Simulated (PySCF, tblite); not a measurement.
Isomers of C6H8OSSi, one GFN2-xTB conformer each. Single-point energies are computed at PBE0/pcSseg-1 (PySCF, gas phase, no added dispersion term), electronic only.

```
                    SMILES  GFN2-xTB relative energy (kJ/mol)
       [SiH3]O/C=C\c1cccs1                                0.0
C#C[C@@H]1CS[Si@@H](O)C1=C                              126.6
         O=C[SiH2]Cc1cccs1                              226.3
```

Conformers: `[SiH3:1][O:2]/[CH:3]=[CH:4]\[c:5]1[cH:6][cH:7][cH:8][s:9]1` with Si1–O2–C3–C4 179°, C3–C4–C5–C6 180°; `[CH:1]#[C:2][C@@H:3]1[CH2:4][S:5][Si@@H:6]([OH:7])[C:8]1=[CH2:9]` with S5–Si6–O7–H 36°, C2–C3–C4–S5 -173°, C3–C4–S5–Si6 42°, C4–S5–Si6–O7 -145°, S5–Si6–C8–C9 -179°; `[O:1]=[CH:2][SiH2:3][CH2:4][c:5]1[cH:6][cH:7][cH:8][s:9]1` with O1–C2–Si3–C4 119°, C2–Si3–C4–C5 54°, Si3–C4–C5–C6 -97°.

Problem. What does PBE0/pcSseg-1 give for the same structures?

Solution. 
| SMILES | PBE0/pcSseg-1 E (Eh) | PBE0/pcSseg-1 (kJ/mol) | GFN2-xTB (kJ/mol) | point group |
| --- | --- | --- | --- | --- |
| [SiH3]O/C=C\c1cccs1 | -995.66375 | 0.0 | 0.0 | – |
| C#C[C@@H]1CS[Si@@H](O)C1=C | -995.65578 | 20.9 | 126.6 | C1 |
| O=C[SiH2]Cc1cccs1 | -995.64033 | 61.5 | 226.3 | C1 |

Both levels put the same isomer lowest; measured from each level's own lowest isomer, the values differ by up to 164.8 kJ/mol (O=C[SiH2]Cc1cccs1: 226.3 against 61.5). As drawn, the lowest has an Si–O bond and a C=C bond outside aromatic rings, which the highest lacks; the highest has a C=O bond and an Si–C bond, which the lowest lacks.

Problem. Which frontier levels, dipoles and rotational constants go with these structures?

Solution. 
| SMILES | HOMO (eV, PBE0/pcSseg-1) | LUMO (eV) | dipole (D) | A, B, C (MHz) |
| --- | --- | --- | --- | --- |
| [SiH3]O/C=C\c1cccs1 | -5.81 | -0.80 | 1.54 | 3090, 682.8, 562.8 |
| C#C[C@@H]1CS[Si@@H](O)C1=C | -7.03 | -0.83 | 1.82 | 1995, 917.7, 663.1 |
| O=C[SiH2]Cc1cccs1 | -6.57 | -1.45 | 2.21 | 2140, 722.0, 622.5 |

Problem. What happens when harmonic zero-point energies from GFN2-xTB frequencies are added?

Solution. 
| SMILES | ZPE (kJ/mol) | electronic (kJ/mol) | with ZPE (kJ/mol) |
| --- | --- | --- | --- |
| [SiH3]O/C=C\c1cccs1 | 304.4 | 0.0 | 0.0 |
| C#C[C@@H]1CS[Si@@H](O)C1=C | 313.4 | 20.9 | 29.9 |
| O=C[SiH2]Cc1cccs1 | 305.9 | 61.5 | 63.0 |

The zero-point energies span 9.0 kJ/mol. The order is unchanged.

Wall time of the runs with 17 atoms in the input: PBE0/pcSseg-1 NMR shielding in PySCF (3 runs), 71 to 85 s each. They ran on one thread of Arm Neoverse N1. The hosts were shared with other jobs.
